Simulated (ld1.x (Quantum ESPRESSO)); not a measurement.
## uranium RRKJ: all-electron and pseudo phase curves

ld1.x (Quantum ESPRESSO) 7.5 input, shortened:

```
&input
   title='U', zed=92., rel=1, dft='PBESOL', iswitch=3,
   config='[Rn] 5f3 6d1 7s2 7p0'
 /
 &inputp
   pseudotype=2, tm=.false., rho0=0.001, lloc=0,
   nlcc=.false.
 /
4
7P  2  1   0.00   0.00  4.15  4.15  0.0
6D  3  2   1.00   0.00  2.50  2.50  0.0
5F  4  3   3.00   0.00  1.85  1.85  0.0
7S  1  0   2.00   0.00  3.70  3.70  0.0
 &test
   configts(1)='5f3 6d1 7s2 7p0'
 /
```

The phase is arctan(r·u′/u) with u = r·R(r), unwrapped; energies in Ry, scanned from -2 to 5 Ry. A pole is an energy at which the radial function vanishes at the test radius. The pseudo phase is shifted by a multiple of π to meet the all-electron one at the reference energy, and phase errors are pseudo minus all-electron; the curves can meet again beyond the range given. Levels narrower than the energy grid can be missing from the lists of poles. n/a: not evaluated, since a narrow level or a reset projector energy made the automatic matching unsafe.

```csv
channel,radius (bohr),reference energy (Ry),"poles, all-electron","poles, pseudo",unbroken range about the reference energy with phases within 0.05 rad,phase error 1 Ry above the reference energy (rad)
s,4.52,-0.31,"0.16, 3.10","0.15, 2.34, 4.71",below 0.8,-0.026
p,4.52,-0.08,"0.91, 4.17","0.79, 3.07",n/a,n/a
d,4.52,-0.17,"0.01, 2.20","0.01, 2.48",below 0.6,+0.185
f,4.52,-0.25,"-0.23, 1.56, 4.25","-0.23, 2.01",below 0.3,+0.571
```

Phases in the p channel:

| E (Ry) | all-electron | pseudo |
| --- | --- | --- |
| -2.00 | 1.393 | -1.741 |
| -1.52 | -1.754 | -1.771 |
| -1.04 | -1.817 | -1.824 |
| -0.56 | -1.948 | -1.953 |
| -0.08 | -2.777 | -2.777 |
| 0.40 | -4.484 | -4.504 |
| 0.88 | -4.705 | -4.742 |
| 1.36 | -4.813 | -4.932 |
| 1.84 | -4.969 | -6.695 |
| 2.32 | -5.984 | -7.696 |
| 2.80 | -7.573 | -7.816 |
| 3.28 | -7.749 | -7.881 |
| 3.76 | -7.816 | -7.952 |
| 4.24 | -7.860 | -8.136 |
| 4.72 | -7.898 | -10.436 |

The run behind this took 3.9 s of wall time on one thread (processor not recorded).
